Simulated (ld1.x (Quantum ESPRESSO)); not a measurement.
## Configuration tests for Am (TM semilocal)

- Element: americium
- Generator: ld1.x (Quantum ESPRESSO) 7.5
- Type: norm-conserving Troullier–Martins (semilocal form)
- Functional: PBE
- Relativity: scalar-relativistic
- Frozen core: [Xe] 4f14 5d10 6s2
- Valence charge: 15
- Reference configuration: 5f7 6p6 6d0.5 7s1.5 7p0
- Partial waves: 7s (bound): rc 3.10 bohr; 6p (bound): rc 2.45 bohr; 5f (bound): rc 1.25 bohr; 6d (bound): rc 3.75 bohr
- Local potential: the d channel
- Core correction: none

Energies are relative to the spin-unpolarised reference configuration 5f7 6p6 6d0.5 7s1.5 7p0; without spin polarisation the order of configurations can differ from experiment. Not all tests gave a result: 1 of 7 tests not solved or not reliable. Left out of the table: 5f7 6p6 6d0 7s1 7p1 (an occupied level unbound or not found, printed error -8.0 eV). The frozen-core shift is the all-electron ΔE with the core orbitals held at their reference shape minus the fully relaxed ΔE.

```json
{"valence configuration": "5f7 6p6 6d0 7s0 7p0", "charge": "+2", "ΔE all-electron (eV)": "16.912", "error AE − PS (meV)": "-15", "frozen-core shift (meV)": "+16"}
{"valence configuration": "5f7 6p6 6d0 7s1.5 7p0", "charge": "+0.5", "ΔE all-electron (eV)": "1.195", "error AE − PS (meV)": "-0.3", "frozen-core shift (meV)": "+1.9"}
{"valence configuration": "5f6 6p6 6d0 7s0 7p0", "charge": "+3", "ΔE all-electron (eV)": "39.604", "error AE − PS (meV)": "+183", "frozen-core shift (meV)": "+47"}
{"valence configuration": "5f6 6p6 6d1 7s1 7p0", "charge": "+1", "ΔE all-electron (eV)": "8.326", "error AE − PS (meV)": "+41", "frozen-core shift (meV)": "+8.5"}
```

(1) What are ΔE and the potential's error for 5f7 6p6 6d0 7s1 7p0?

(2) What are ΔE and the potential's error for 5f7 6p6 6d0 7s2 7p0?

## Answers

(1) ΔE = 5.036 eV all-electron; the error (AE − PS) is -2.5 meV.

(2) ΔE = -1.356 eV all-electron; the error (AE − PS) is +0.7 meV.

ld1.x printed “convergence not achieved” for 1 of the counted tests; its residual had stalled under 1e-8, short of the target of 1e-14. A variational frozen-core shift is positive and of second order in the change. This column holds negative values, so the frozen-core run of ld1.x carries numerical noise or an error of first order here, and the column gives no more than the rough size of the effect.

Time and hardware: the run behind this took 7.9 s of wall time on one thread (processor not recorded).
